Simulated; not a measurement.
The numbers below are computed, except where a source is named.
Question: All-electron atom: Md66+ in [Ar] 3d10 4s2 4p5 (the NIST ground configuration). Code: a radial shooting solver on a logarithmic mesh with Libxc functionals. Model: Dirac Kohn-Sham, PBE, spin-unpolarised, spherical densities, point nucleus; open shells are shared between the two j in proportion to 2j + 1. Some entries of the table are withheld. Estimate them.

| orbital | occ. | eigenvalue (eV) | <1/r> (bohr^-1) | <r> (bohr) |
|---|---|---|---|---|
| 1s1/2 | 2 | -150444.0 | 148.2 | (1) |
| 2s1/2 | 2 | (2) | 38.33 | 0.04846 |
| 2p1/2 | 2 | -31558.39 | 38.09 | 0.03870 |
| 2p3/2 | 4 | -25372.70 | 25.45 | 0.05021 |
| 3s1/2 | 2 | -11342.62 | 13.96 | (3) |
| 3p1/2 | 2 | (4) | 13.80 | 0.1170 |
| 3p3/2 | 4 | (5) | 10.44 | 0.1363 |
| 3d3/2 | 4 | -8833.951 | 10.32 | 0.1166 |
| 3d5/2 | 6 | -8541.496 | 9.716 | 0.1222 |
| 4s1/2 | 2 | -5475.333 | 6.624 | 0.2504 |
| 4p1/2 | 1.66667 | (6) | 6.525 | (7) |
| 4p3/2 | 3.33333 | (8) | 5.344 | (9) |

Answer: 
(1) 1s1/2 <r> (bohr): 0.01177
(2) 2s1/2 eigenvalue (eV): -32499.33
(3) 3s1/2 <r> (bohr): 0.1253
(4) 3p1/2 eigenvalue (eV): -10934.51
(5) 3p3/2 eigenvalue (eV): -9420.905
(6) 4p1/2 eigenvalue (eV): -5293.499
(7) 4p1/2 <r> (bohr): 0.2450
(8) 4p3/2 eigenvalue (eV): -4769.863
(9) 4p3/2 <r> (bohr): 0.2727

Cost: the calculation behind this took 0.09 s of wall time on one thread (processor not recorded).
